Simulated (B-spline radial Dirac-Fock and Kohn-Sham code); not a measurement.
Np⁷⁴⁺: scattering cross sections and density moments

System: Np⁷⁴⁺, [Ar] 3d1.

The run's input, task.json:

```json
{"items": [{
  "Z": 93,
  "q": 74,
  "cfg": [[1, 0, 2], [2, 0, 2], [2, 1, 6], [3, 0, 2], [3, 1, 6], [3, 2, 1]],
  "A": 237,
  "rrms": 5.7436,
  "do": ["scatter"],
  "s": [0.0, 0.05, 0.1, 0.15, 0.2, 0.25, 0.3, 0.35, 0.4, 0.45, 0.5, 0.6, 0.7, 0.8, 0.9, 1.0, 1.1, 1.2, 1.4, 1.6, 1.8, 2.0, 2.5, 3.0, 3.5, 4.0, 5.0, 6.0],
  "pz": [0, 0.1, 0.14, 0.21, 0.3, 0.43, 0.63, 0.9, 1.3, 1.9, 2.7, 3.9, 5.7, 8.2, 12.0, 17.0, 25.0, 35.0, 51.0, 74.0, 110.0],
  "hv_scatter": [1000, 2000, 8047.8, 10000, 50000, 100000, 200000, 500000]
}]}
```

Command: `python xray_run.py task.json out`

Calculated with a radial B-spline solver, using relativistic Hartree-Fock (Dirac-Fock) wave functions, averaged over the configuration.

| Property | Result |
| --- | --- |
| Sum of ⟨r⟩ | 1.676 bohr |
| Sum of ⟨r²⟩ | 0.2232 bohr² |
| Sum of ⟨1/r⟩ | 567.98 per bohr |
| Langevin diamagnetic susceptibility | -0.177 × 10⁻⁶ cm³/mol |
| Lamb shielding (α²/3)Σ⟨1/r⟩ | 10080 ppm |

Coherent scattering is the Thomson cross section weighted by f₀², without anomalous dispersion; incoherent scattering is Klein-Nishina weighted by S. The Lamb formula is the non-relativistic shielding expression. Electron correlation is left out. A dash stands where the photon energy is too low for the approximation behind that column; near and below the binding energies the other columns are rough too.

```
hν (keV)  coherent (b)  incoherent (b)  incoherent per electron (b)
       1         240.0               –                            –
       2         239.6               –                            –
  8.0478         231.7               –                            –
      10         227.3               –                            –
      50         99.99           3.559                        0.187
     100         44.07           5.210                        0.274
     200         15.50           5.769                        0.304
     500         3.261           4.945                        0.260
```

Incoherent scattering overtakes coherent scattering between 200 and 500 keV.
